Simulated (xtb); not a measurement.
xtb was given this input for dichlorosilane, SiH2Cl2, in its triplet state (an excited state; the ground state is a singlet):
```
$ xtb mol.xyz --gfn 2 --uhf 2 --opt vtight --json

# file mol.xyz
5

Si     0.03178492    -0.10419922    -0.01855608
Cl     1.66946984     0.94250799     0.01848707
Cl    -1.64186169     1.10413576    -0.08541282
H     -0.05541625    -0.84659225     1.24414793
H     -0.01164117    -1.02517267    -1.21634392
```

### Question
What does this run give for the total energy at the end of the optimisation, dipole moment?

### Answer

```
Quantity                                            Result
-------------------------------------------  -------------
total energy at the end of the optimisation  -11.776566 Ha
dipole moment                                       0.61 D
```
